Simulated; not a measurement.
Input (wB97M-V/def2-TZVPD):

Input:
```yaml
crystal:
  periodic: [false, false, false]
  atoms:
    - {symbol: C, position_ang: [1.69085264, -0.46144252, -0.53549595]}
    - {symbol: C, position_ang: [0.84940803, 0.22496867, 0.23837609]}
    - {symbol: C, position_ang: [-0.46663568, 0.63470500, -0.25273746]}
    - {symbol: O, position_ang: [-1.55451460, -0.26660527, 0.53497634]}
    - {symbol: H, position_ang: [1.43006190, -0.75902949, -1.54498677]}
    - {symbol: H, position_ang: [2.68197121, -0.72519755, -0.19068164]}
    - {symbol: H, position_ang: [1.13147052, 0.54232096, 1.23510990]}
    - {symbol: H, position_ang: [-0.65591085, 0.42426682, -1.30099558]}
    - {symbol: H, position_ang: [-0.80136117, 1.62178434, 0.05099306]}
    - {symbol: H, position_ang: [-1.31389592, -1.21243209, 0.52772379]}
    - {symbol: H, position_ang: [-2.47796867, -0.14825773, 0.24217057]}
basis:
  gaussian:
    orbitals: def2-TZVPD
hamiltonian:
  xc: {name: wB97M-V}
total_charge: 1
output: {forces: true}
```

Output:

```
WARN dft: RAYON_NUM_THREADS=4 ignored (pool sized by the plan → 4); use --threads N
Functional definition: wB97M-V
integrals: 0.14 GiB planned
1063 factors; their error is unknown
integrals: 0.18 GiB planned
441 factors; integrals over basis functions are off by at most 8.5e-6 eV
mean field: 1.52 GiB planned
mean field evaluation 1: about -5254.5464 eV, gradient 6.7e1 eV
mean field evaluation 2: about -5257.4490 eV, gradient 5.7e1 eV
mean field evaluation 4: about -5263.0280 eV, gradient 2.1e0 eV
mean field evaluation 8: about -5263.0449 eV, gradient 1.0e-1 eV
mean field evaluation 16: about -5263.0112 eV, gradient 4.8e-4 eV
mean field -5263.01115441 eV, -193.4120925275 hartree, gradient 3.4e-5 eV, S^2 0.000000; 0 other end points of the search recorded, 0 dependent functions left out
the calculation of the forces begins
reference -5263.01120882 eV, -193.4120945270 hartree; 16, 16 occupied and 198, 198 virtual orbitals, 1063 factors
Total energy: -5263.01120882 eV, -193.4120945270 hartree
Atom 0 at     1.690853    -0.461443    -0.535496 Å, force    -0.137600     0.092363     0.080702 eV/Å
Atom 1 at     0.849408     0.224969     0.238376 Å, force     0.227643    -0.130913     0.000408 eV/Å
Atom 2 at    -0.466636     0.634705    -0.252737 Å, force    -0.315863    -0.111874     0.048976 eV/Å
Atom 3 at    -1.554515    -0.266605     0.534976 Å, force     0.175393     0.118767    -0.110480 eV/Å
Atom 4 at     1.430062    -0.759029    -1.544987 Å, force    -0.023792     0.014160     0.002241 eV/Å
Atom 5 at     2.681971    -0.725198    -0.190682 Å, force    -0.018874     0.007475     0.013646 eV/Å
Atom 6 at     1.131471     0.542321     1.235110 Å, force    -0.000909    -0.008368    -0.011112 eV/Å
Atom 7 at    -0.655911     0.424267    -1.300996 Å, force     0.010585    -0.005171     0.007752 eV/Å
Atom 8 at    -0.801361     1.621784     0.050993 Å, force     0.013345    -0.013225    -0.014712 eV/Å
Atom 9 at    -1.313896    -1.212432     0.527724 Å, force    -0.021029     0.060676    -0.020687 eV/Å
Atom 10 at    -2.477969    -0.148258     0.242171 Å, force     0.091101    -0.023889     0.003265 eV/Å
Dipole moment:    -0.771696    -0.211126    -0.085653 e Å
```
